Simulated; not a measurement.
Values are calculated unless marked as measured or tabulated.
Ionisation ladder of hassium, from Hs+ to Hs10+. Each ion is in the ground configuration listed by NIST, and IE = E(next ion) - E(this ion). Code: a radial shooting solver on a logarithmic mesh with Libxc functionals. Model: scalar-relativistic Kohn-Sham, r2SCAN, spin-polarised, spherical densities, finite nucleus; open shells are filled with parallel spins first (spin-orbit coupling, left out, can overturn this in heavy ions); meta-GGA in the generalised Kohn-Sham scheme; Fermi nuclear charge, rms radius 5.97 fm (estimated from 0.836 A^(1/3) + 0.57 fm).

\begin{tabular}{lrrrrrrrrr}
species & configuration & E (hartree) & IE, Delta-SCF (eV) & -e(HOMO) (eV) & HOMO & <r> HOMO (bohr) & IE, NIST (eV) & kind & error (eV) \\ \hline
Hs+ & [Rn] 5f14 6d5 7s2 & -42530.3435 & 17.205 & 14.200 & 7s down & 2.73 & 18.2 & semi-emp. & -0.995 \\
Hs2+ & [Rn] 5f14 6d5 7s1 & -42529.7112 & 30.295 & 24.887 & 6d up & 1.87 & 29.3 & semi-emp. & +0.995 \\
Hs3+ & [Rn] 5f14 6d4 7s1 & -42528.5979 & 39.203 & 35.072 & 7s up & 2.33 & 37.7 & semi-emp. & +1.503 \\
Hs4+ & [Rn] 5f14 6d4 & -42527.1572 & 51.828 & 45.830 & 6d up & 1.74 & 51.2 & semi-emp. & +0.628 \\
Hs5+ & [Rn] 5f14 6d3 & -42525.2526 & 64.212 & 57.968 & 6d up & 1.68 & 64.0 & semi-emp. & +0.212 \\
Hs6+ & [Rn] 5f14 6d2 & -42522.8928 & 77.026 & 70.596 & 6d up & 1.63 & 78.1 & semi-emp. & -1.074 \\
Hs7+ & [Rn] 5f14 6d1 & -42520.0622 & 90.115 & 83.594 & 6d up & 1.59 & 91.7 & semi-emp. & -1.585 \\
Hs8+ & [Rn] 5f14 & -42516.7505 & 160.68 & 148.85 & 5f & 0.786 & 160 & theory & +0.8 \\
Hs9+ & [Rn] 5f13 & -42510.8455 & 184.82 & 168.97 & 6p down & 1.20 & 174 & theory & +10.9 \\
Hs10+ & [Rn] 5f12 & -42504.0536 & 209.68 & 189.28 & 6p down & 1.18 & 206 & theory & +3.6 \\
\end{tabular}

Reference values: NIST Atomic Spectra Database (exp. = measured, semi-emp. = semi-empirical, theory = theoretical value adopted there). The ionisation energy per charge of the ion left behind rises most, in proportion, at Hs8+ ([Rn] 5f14), from 11.264 to 17.854 eV. Against the entries that are not theoretical the mean signed error is +0.1 % and the largest -5.5 %. Open shells are spherical and high-spin; term and fine-structure splittings are not resolved. Spin-orbit splitting is averaged out at the scalar-relativistic level.

Cost: 11 timed runs behind this took 0.37 to 5.5 s of wall time each (median 0.4 s), on one thread (processor not recorded).
